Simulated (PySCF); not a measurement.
**Polarisability and C₆ of Th⁴⁸⁺ (thorium, charge +48)**

[Kr] 4d6, high-spin 5D determinant. Calculation: PySCF 2.14, in an uncontracted even-tempered set (18 s from 6.1 bohr⁻², ratio 2.5; 14 p from 8 bohr⁻², ratio 2.5; 8 d from 8 bohr⁻², ratio 2.5; 4 f from 36 bohr⁻², ratio 2.7; 3 g from 54 bohr⁻², ratio 2.7); the spin-free X2C one-electron Hamiltonian (Gaussian nucleus). Coupled (time-dependent) response in atomic units; α is the mean over directions.

```tsv
method	mean α (bohr³)	α xx, yy, zz	C₆ (like pair)	S(−4)
UHF	0.01280	0.01210, 0.01210, 0.01421	0.002677	4.822e-05
```

S(−4) is the Cauchy moment in α(ω) = α(0) + S(−4) ω² + …

Spin-orbit coupling is absent.

α(iu) at UHF:

```
u (hartree)  α(iu) (bohr³)
          0        0.01280
       2.00        0.01262
       4.00        0.01209
       8.00        0.01050
       12.0       0.008815
       16.0       0.007399
       20.0       0.006286
       30.0       0.004464
       40.0       0.003418
       60.0       0.002301
        100       0.001358
```

A single London oscillator, α(iu) = α/(1 + u²/ω²), gives C₆ = (3/4) ω α². Matching the computed C₆ needs ω = 4 × 0.002677 / (3 × 0.01280²) = 21.8 hartree.

For an ion, C₆ is the dispersion term alone; charge-induced terms of lower order in 1/R come first.

The components differ because the open shell of this determinant is not spherical; for a pure term their mean is the scalar polarisability.

Spin-orbit coupling is strong in this species (close to jj coupling), so the high-spin LS determinant is a model state, not a physical level.
